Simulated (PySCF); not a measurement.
C$_{3}$H$_{8}$N, charge -1, singlet, geometry from GFN2-xTB (a state made from the parent by changing its charge) (in this run its highest filled SCF level lies above zero, so its values depend strongly on the basis, on diffuse functions most of all); B3LYP/3-21G in PySCF.

A correct input:

The PySCF input:
```python
from pyscf import gto, scf, dft

mol = gto.Mole()
mol.atom = '''
C 
C  1 1.602335
C  2 1.540235 1 106.591285
N  2 1.373174 3 109.532536 1 -127.359148
H  1 1.094805 2 111.987936 4 179.348826
H  1 1.090111 5 109.080149 2 121.162861
H  1 1.090736 6 108.321950 5 -117.990745
H  2 1.187562 4 116.783792 3 118.927736
H  3 1.093584 2 111.683345 8 52.315345
H  3 1.088756 9 109.184267 2 -120.995370
H  3 1.088292 10 108.129237 9 118.503366
H  4 1.035835 2 108.402432 8 -59.731559
'''
mol.basis = '3-21g'
mol.charge = -1
mol.verbose = 4
mol.build()

mf = dft.RKS(mol)
mf.xc = 'b3lyp'
mf.kernel()
mf.analyze()
```

It converges to -172.83783 Eh.

Edit:
```diff
 H  1 1.090111 5 109.080149 2 121.162861
-H  1 1.090736 6 108.321950 5 -117.990745
+H  12 1.090736 6 108.321950 5 -117.990745
 H  2 1.187562 4 116.783792 3 118.927736
```

**Question.** What happens when this is run?

**Answer.** Row 7 of the Z-matrix refers to an atom that comes later. The program stops before any SCF cycle: `IndexError: list index out of range`.

Edit:
```diff
 mol.charge = -1
+mol.spin = 2
 mol.build()
-mf = dft.RKS(mol)
+mf = dft.UKS(mol)
 mf.xc = 'b3lyp'
```

**Question.** What happens when this is run?

**Answer.** The spin was typed as 2, another state of the same parity. The run ends without an error, but with the wrong result: -172.68713 Eh against -172.83783 Eh for the correct input (94.6 kcal/mol). Signs: electrons (alpha, beta) 18, 16 in place of 17, 17; <S^2> 2.00 in place of 0.00.

Edit:
```diff
 mf.xc = 'b3lyp'
-mf.kernel()
-mf.analyze()
+mf.kernel
+print('E =', mf.e_tot)
```

**Question.** Predict the outcome of the edited job.

**Answer.** mf.kernel was named but not called. No SCF is run; the script ends without an error and prints an energy of 0.

Edit:
```diff
 mf = dft.RKS(mol)
-mf.xc = 'b3lyp'
+mf.xc = 'b3lpy'
 mf.kernel()
```

**Question.** What happens when this is run?

**Answer.** The functional is misspelt as b3lpy. The program stops before any SCF cycle: `KeyError: "LibXCFunctional: name 'B3LPY' not found."`.
